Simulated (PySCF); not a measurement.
**Ac⁺ (actinium, charge +1) across methods**

[Rn] 7s2, closed-shell 1S. Calculation: PySCF 2.14, in cc-pVTZ-X2C; scalar relativity by spin-free X2C-1e.

| method | E (hartree) | mean ε 6s (eV) | mean ε 6p (eV) | mean ε 7s (eV) | Σ⟨r²⟩ (bohr²) | ⟨S²⟩ |
| --- | --- | --- | --- | --- | --- | --- |
| PBE | -25708.41 | -47.358 | -27.158 | -9.235 | 87.87 | 0.000 |
| PBE0 | -25707.94 | -50.190 | -28.840 | -9.793 | 88.24 | 0.000 |
| UHF | -25701.10845 | -57.424 | -32.755 | -10.669 | 91.12 | 0.000 |
| LDA | -25693.40 | -47.621 | -27.338 | -9.437 | 87.36 | 0.000 |
| r2SCAN | -25707.99 | -48.484 | -27.853 | -9.248 | 88.95 | 0.000 |

Spin-orbit coupling, which splits the p, d and f shells strongly at this Z, is absent.

Timing: 5 timed runs behind this needed 1.7 to 5.9 s of wall time each (median 3.1 s), on 2 threads of Intel Xeon Platinum 8488C. Shared hosts. Work shared with other runs, such as the integrals, isn't counted.
